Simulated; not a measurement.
Reactions of `Cl[SiH2][SiH](Cl)Cl`.

Program: an electronic-structure code. Geometries: PBE0-D4/def2-TZVP. ΔE: electronic, gas phase. CCSD(T)/CBS is the MP2 limit (def2-TZVPP, def2-QZVPP) plus CCSD(T) − MP2 in def2-TZVPP, frozen cores. This one scheme is used for every species. DFT in def2-TZVPP. Elements past krypton have def2 core potentials. For Ge, I outer-core shells are correlated without core-valence functions, which leaves a few kJ/mol of doubt a bond. Scalar relativity is left out up to krypton. One conformer a species, not always the lowest.

```csv
reaction,B2PLYP (eV),r2SCAN-D4 (eV),ωB97M-V (eV),ωB97X-V (eV)
`Cl[SiH2][SiH](Cl)Cl` + `C[NH][GeH2][Cl]` → `C[N]([SiH2]Cl)[GeH2][Cl]` + `Cl[SiH2]Cl`,-0.77,-0.69,-0.80,-0.74
`Cl[SiH2][SiH](Cl)Cl` + CH₃SH → `CS[SiH](Cl)Cl` + `[SiH3]Cl`,-0.74,-0.73,-0.78,-0.72
`Cl[SiH2][SiH](Cl)Cl` + `O[SiH2]S` → `O[SiH2]S[SiH](Cl)Cl` + `[SiH3]Cl`,-0.75,-0.77,-0.83,-0.75
`Cl[SiH2][SiH](Cl)Cl` + `C=C` → `C=C[SiH](Cl)Cl` + `[SiH3]Cl`,-0.19,-0.13,-0.21,-0.16
`Cl[SiH2][SiH](Cl)Cl` + `[SiH3]S` → `[SiH3]S[SiH2]Cl` + `Cl[SiH2]Cl`,-0.76,-0.74,-0.80,-0.73
`Cl[SiH2][SiH](Cl)Cl` + HI → `Cl[SiH2]I` + `Cl[SiH2]Cl`,-0.93,-0.87,-0.92,-0.87
`Cl[SiH2][SiH](Cl)Cl` + `F[SiH](F)Cl` → `F[Si](F)(Cl)[SiH](Cl)Cl` + `[SiH3]Cl`,0.13,0.12,0.11,0.11
`Cl[SiH2][SiH](Cl)Cl` + `CCSSC` → `CS[SiH](Cl)Cl` + `CCS[SiH2]Cl`,-1.47,-1.47,-1.54,-1.48
`Cl[SiH2][SiH](Cl)Cl` + `CO[SiH2]N` → `CO[SiH2]N[SiH2]Cl` + `Cl[SiH2]Cl`,-0.82,-0.75,-0.84,-0.79
`Cl[SiH2][SiH](Cl)Cl` + `[OH][GeH3]` → `Cl[SiH](Cl)[O][GeH3]` + `[SiH3]Cl`,-1.48,-1.39,-1.49,-1.43
```

Q: Give the CCSD(T)/CBS values in the same order. (An estimate is asked.)

A: Computed: -0.79, -0.74, -0.79, -0.17, -0.77, -0.93, 0.14, -1.52, -0.82, -1.45 eV.

Largest T1 diagnostic: 0.011, for `[OH][GeH3]`.

Wall-clock times of runs on species here (2 to 14 atoms): PBE0-D4/def2-TZVPP single point (23 runs), 0.35 to 9.5 s each on 2 to 4 threads, plus one NVIDIA H100 GPU for 4 of the runs; PBE0-D4/def2-TZVP vibrational analysis (16 runs), 3.6 s to 8.4 min each on 2 to 4 threads. They ran on various AMD EPYC, Arm Neoverse and Intel Xeon processors (where recorded). Some hosts and some GPUs were shared, and the program was a development build.
